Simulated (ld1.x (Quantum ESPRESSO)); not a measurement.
## Scattering properties, ultrasoft potential for promethium

promethium (Pm), ultrasoft, made with ld1.x (Quantum ESPRESSO) 7.5 (PBE, non-relativistic). Core [Kr] 4d10 4f4, reference 5s2 5p6 5d1 6s0.5 6p0 (charge +1.5). Waves: 5s (bound): rcut 2.75, rcutus 2.90 bohr; 6s (bound): rcut 2.75, rcutus 2.90 bohr; 5p (bound): rcut 2.40, rcutus 3.30 bohr; 6p (bound, empty): rcut 2.40, rcutus 3.30 bohr; 5d (bound): rcut 3.35, rcutus 3.65 bohr; 5d channel at -0.4 Ry: rcut 3.35, rcutus 3.65 bohr. Local part: all-electron potential smoothed inside 2.90 bohr (lloc = -1). Core correction: a·sin(br)/r model core inside 2.90 bohr. Augmentation charge: PSQ, radius 2.30 bohr.

The phase is arctan(r·u′/u) with u = r·R(r), unwrapped; energies in Ry, scanned from -6 to 5 Ry. A pole is an energy at which the radial function vanishes at the test radius. The pseudo phase is shifted by a multiple of π to meet the all-electron one at the reference energy, and phase errors are pseudo minus all-electron; the curves can meet again beyond the range given. Levels narrower than the energy grid can be missing from the lists of poles.

```tsv
channel	radius (bohr)	reference energy (Ry)	poles, all-electron	poles, pseudo	unbroken range about the reference energy with phases within 0.05 rad	phase error 1 Ry above the reference energy (rad)
s	3.94	-0.80	-3.65, 0.11, 4.29	-3.65, 0.12, 4.63	below 1.6	+0.001
p	3.94	-0.58	-2.49, 0.74	-2.49, 0.21, 1.55	below -0.1	-1.392
d	3.94	-0.90	-0.73, 2.07	-0.73, 0.91	below 0.1	-0.039
```

The ghost test of this file was not conclusive. Its overlap operator is not positive definite in a basis up to 400 Ry (lowest eigenvalue s -0.02), so the file is unfit for use: the generalised eigenproblem breaks down once the basis is large enough, and its test numbers describe a broken file.

Phases in the d channel:

| E (Ry) | all-electron | pseudo |
| --- | --- | --- |
| -6.00 | 1.461 | 1.460 |
| -5.48 | 1.455 | 1.454 |
| -4.96 | 1.448 | 1.446 |
| -4.44 | 1.440 | 1.438 |
| -3.92 | 1.429 | 1.427 |
| -3.40 | 1.416 | 1.414 |
| -2.88 | 1.398 | 1.395 |
| -2.36 | 1.371 | 1.368 |
| -1.84 | 1.322 | 1.319 |
| -1.32 | 1.174 | 1.170 |
| -0.80 | -1.473 | -1.473 |
| -0.28 | -1.826 | -1.826 |
| 0.24 | -2.272 | -2.434 |
| 0.76 | -4.121 | -4.595 |
| 1.28 | -4.553 | -4.911 |
| 1.80 | -4.673 | -5.442 |
| 2.32 | -4.743 | -7.099 |
| 2.84 | -4.809 | -7.548 |
| 3.36 | -4.914 | -7.676 |
| 3.88 | -5.295 | -7.737 |
| 4.40 | -7.303 | -7.774 |
| 4.92 | -7.672 | -7.799 |

Timing: the run behind this took 1.3 s of wall time on one thread (processor not recorded).
